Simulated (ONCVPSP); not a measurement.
## radium (Ra): variants of one ONCV potential

Base potential:

| Property | Result |
| --- | --- |
| Element | Ra (Z = 88) |
| Generator | ONCVPSP 4.0.1 |
| Type | optimised norm-conserving Vanderbilt (ONCV) |
| Functional | LDA (Perdew-Zunger) |
| Relativity | scalar-relativistic |
| Frozen core | [Xe] 4f14 5d10 |
| Valence charge | 10 |
| Reference configuration | 6s2 6p6 7s2 |
| Partial waves | 6s+7s: rc 2.25 bohr, ncon 3, nbas 7, qcut 4.4 1/bohr, 2 projectors; 6p: rc 2.35 bohr, ncon 3, nbas 7, qcut 3.9 1/bohr, 3 projectors, debl 4 Ha; d scattering state at 0.06 Ha: rc 2.50 bohr, ncon 4, nbas 9, qcut 3.8 1/bohr, 2 projectors, debl 3.3 Ha |
| Local potential | polynomial inside 1.85 bohr (lpopt 5, dvloc0 0 Ha) |
| Core correction | Teter function, fcfact 3, rcfact 1.1 |

In the d channel the program set the typed energies aside and used 0.050, 3.350 Ha.

Cutoffs, loose and tight: the cutoffs (Ha) at which the residual kinetic energy of the hardest occupied pseudo-wave falls to 1 and 0.1 mHa per electron. They do not see the model core or the augmentation charge, which bear on the density cutoff. Test errors are all-electron minus pseudo excitation energies from the reference, over the configurations 6s2 6p6 7s1; 6s2 6p6 7s0; 6s2 6p6 7s1.5; 6s2 6p6 7s0 7p2. A dash means not determined; rows that change the core or the reference have their own tests.

For the base: The cutoffs count occupied waves only; projector 3 of the p channel, the hardest unoccupied one, needs 34 Ha at the loose tolerance.

A true bound ghost makes a file unfit for plane-wave use even where its test errors are small: the radial tests pick states by their node count and pass the ghost by.

| change | outcome | cutoff, loose | cutoff, tight | bound ghosts | GHOST(+) flags above zero | largest test error (meV) |
| --- | --- | --- | --- | --- | --- | --- |
| base | generated, projector energies reset by the program | 7.8 Ha | 20 Ha | none | s, p | -3.2 |
| s: qcut 4.2; p: qcut 3.8; d: qcut 3.7 | generated, projector energies reset by the program | 7.3 Ha | 25 Ha | none | s, p | -3.5 |
| local potential polynomial inside 1.85 bohr (lpopt 5, dvloc0 6 Ha) | generated, projector energies reset by the program | 7.8 Ha | 20 Ha | none | none | -3.2 |
| d: rc 2.25, qcut 4.2, nproj 0; local potential the d channel | generated, projector energies reset by the program | 7.8 Ha | 20 Ha | none | s | -3.2 |
| s: qcut 3.3 | generated, projector energies reset by the program | 9.7 Ha | 32 Ha | none | s, p | -5.7 |
| core correction Teter function, fcfact 4.25, rcfact 1.5 | generated, projector energies reset by the program | 7.8 Ha | 20 Ha | none | s, p | -5.6 |
| reference 6s2 6p6 7s1.5 7p0.5; wave 6p: rc 2.35 bohr, ncon 3, nbas 7, qcut 3.9 1/bohr, 3 projectors, debl 4 Ha becomes 6p+7p: rc 2.35 bohr, ncon 3, nbas 7, qcut 3.9 1/bohr, 3 projectors, debl 4 Ha | generated, projector energies reset by the program | 7.8 Ha | 20 Ha | none | s, p | -3.1 |
| core correction Teter function, fcfact 4.5, rcfact 1.1 | generated, projector energies reset by the program | 7.8 Ha | 20 Ha | none | s, p | -3.3 |
| s: nbas 8 | generated, projector energies reset by the program | 7.7 Ha | 20 Ha | none | s, p | -3.3 |
| s: nproj 4 | generated, projector energies reset by the program | 7.8 Ha | 20 Ha | none | s, p | -3.2 |

Q: What comes out with this change to the base: core correction Teter function, fcfact 3, rcfact 1.78?

A: outcome: generated, projector energies reset by the program; cutoff, loose: 7.8 Ha; cutoff, tight: 20 Ha; bound ghosts: none; GHOST(+) flags above zero: s, p; largest test error (meV): -21.

Q: What comes out with this change to the base: all radii but the core radius scaled by about 0.81 (s 1.82, p 1.92, d 2.04 bohr); local potential polynomial inside 1.50 bohr (lpopt 5, dvloc0 0 Ha)?

A: outcome: generated, projector energies reset by the program; cutoff, loose: 15 Ha; cutoff, tight: 44 Ha; bound ghosts: s; GHOST(+) flags above zero: p, d; largest test error (meV): -2.1.

Run times: 12 timed runs behind this needed 4.7 to 6.1 s of wall time each (median 5.1 s), on one thread (processor not recorded).
